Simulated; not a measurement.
Calculated with an electronic-structure code (gas phase, PBE0-D4/def2-TZVP geometries, no zero-point term in ΔE). CBS: MP2 limit from def2 TZ/QZ plus the TZ coupled-cluster correction, frozen cores. This one scheme is used for every species. DFT in def2-TZVPP. B3LYP here is the variant with VWN-RPA as its local correlation; programs differ in this. For Ga outer-core shells are correlated without core-valence functions, which leaves a few kJ/mol of doubt a bond. Scalar relativity is left out up to krypton. One conformer a species, not always the lowest.

Consider the substitution at a C–C bond: `CC(C)C(N)=O` + `[OH][GaH][Cl]` → `CC(C)[O][GaH][Cl]` + `NC=O`.

```json
{"level": "PBE-D4", "ΔE (kJ/mol)": "53.6", "difference from CCSD(T)/CBS": "-7.8"}
{"level": "r2SCAN-D4", "ΔE (kJ/mol)": "57.8", "difference from CCSD(T)/CBS": "-3.6"}
{"level": "PBE0-D4", "ΔE (kJ/mol)": "58.7", "difference from CCSD(T)/CBS": "-2.7"}
{"level": "B3LYP-D4", "ΔE (kJ/mol)": "50.3", "difference from CCSD(T)/CBS": "-11.1"}
{"level": "ωB97X-V", "ΔE (kJ/mol)": "58.2", "difference from CCSD(T)/CBS": "-3.2"}
{"level": "ωB97M-V", "ΔE (kJ/mol)": "60.1", "difference from CCSD(T)/CBS": "-1.3"}
{"level": "B2PLYP", "ΔE (kJ/mol)": "57.6", "difference from CCSD(T)/CBS": "-3.8"}
{"level": "PBE", "ΔE (kJ/mol)": "56.3", "difference from CCSD(T)/CBS": "-5.1"}
{"level": "r2SCAN", "ΔE (kJ/mol)": "58.5", "difference from CCSD(T)/CBS": "-2.9"}
{"level": "PBE0", "ΔE (kJ/mol)": "61.3", "difference from CCSD(T)/CBS": "-0.1"}
{"level": "B3LYP", "ΔE (kJ/mol)": "54.9", "difference from CCSD(T)/CBS": "-6.5"}
{"level": "HF/def2-TZVPP", "ΔE (kJ/mol)": "58.4", "difference from CCSD(T)/CBS": "-3.0"}
{"level": "MP2/def2-TZVPP", "ΔE (kJ/mol)": "64.8", "difference from CCSD(T)/CBS": "3.4"}
{"level": "SCS-MP2/def2-TZVPP", "ΔE (kJ/mol)": "60.7", "difference from CCSD(T)/CBS": "-0.7"}
{"level": "CCSD/def2-TZVPP", "ΔE (kJ/mol)": "60.4", "difference from CCSD(T)/CBS": "-1.0"}
{"level": "CCSD(T)/def2-TZVPP", "ΔE (kJ/mol)": "59.7", "difference from CCSD(T)/CBS": "-1.7"}
{"level": "HF/def2-QZVPP", "ΔE (kJ/mol)": "58.3", "difference from CCSD(T)/CBS": "-3.1"}
{"level": "MP2/def2-QZVPP", "ΔE (kJ/mol)": "65.7", "difference from CCSD(T)/CBS": "4.3"}
{"level": "SCS-MP2/def2-QZVPP", "ΔE (kJ/mol)": "62.0", "difference from CCSD(T)/CBS": "0.6"}
{"level": "HF/CBS(def2)", "ΔE (kJ/mol)": "58.3", "difference from CCSD(T)/CBS": "-3.1"}
{"level": "MP2/CBS(def2)", "ΔE (kJ/mol)": "66.5", "difference from CCSD(T)/CBS": "5.1"}
{"level": "CCSD/CBS(def2)", "ΔE (kJ/mol)": "62.1", "difference from CCSD(T)/CBS": "0.7"}
{"level": "CCSD(T)/CBS", "ΔE (kJ/mol)": "61.4", "difference from CCSD(T)/CBS": "0"}
```

Largest T1 diagnostic among the species: 0.016.

The D4 term adds −4.6 kJ/mol with B3LYP and −2.6 kJ/mol with PBE0; it sums over pairs of atoms, weighted by their polarisabilities, and B3LYP, whose exchange is more repulsive, gets the larger term. From PBE to PBE0 (25 % exact exchange), in def2-TZVPP and without D4, ΔE moves by +5.0 kJ/mol.

CCSD(T)/CBS has its own doubt, a few kJ/mol and more with outer-core shells, so smaller differences from it don't rank the levels.

Wall times of runs on species here (5 to 15 atoms): PBE0-D4/def2-TZVPP single point (4 runs), 0.3 to 8.5 s each on 2 to 4 threads, plus one NVIDIA H100 GPU for 2 of the runs; B3LYP-D4/def2-TZVPP single point (4 runs), 0.4 to 11 s each on 2 to 4 threads, plus one NVIDIA H100 GPU for 2 of the runs; B97M-V/def2-TZVPP single point (3 runs), 0.85 to 4.3 s each on 2 to 4 threads, plus one NVIDIA H100 GPU for one of the runs; wB97M-V/def2-TZVPP single point (4 runs), 0.9 to 12 s each on 2 to 4 threads, plus one NVIDIA H100 GPU for 2 of the runs; CCSD(T)/def2-TZVPP single point (4 runs), 1.8 to 15 s each on 2 to 4 threads, plus one NVIDIA H100 GPU for 2 of the runs; PBE0-D4/def2-TZVP vibrational analysis (3 runs), 7 to 82 s each on 2 to 4 threads, plus one NVIDIA H100 GPU for one of the runs. They ran on AMD EPYC 7R13 or AMD EPYC 9R45 (where recorded). Some hosts and some GPUs were shared, so the times are rough. The program was a development build.
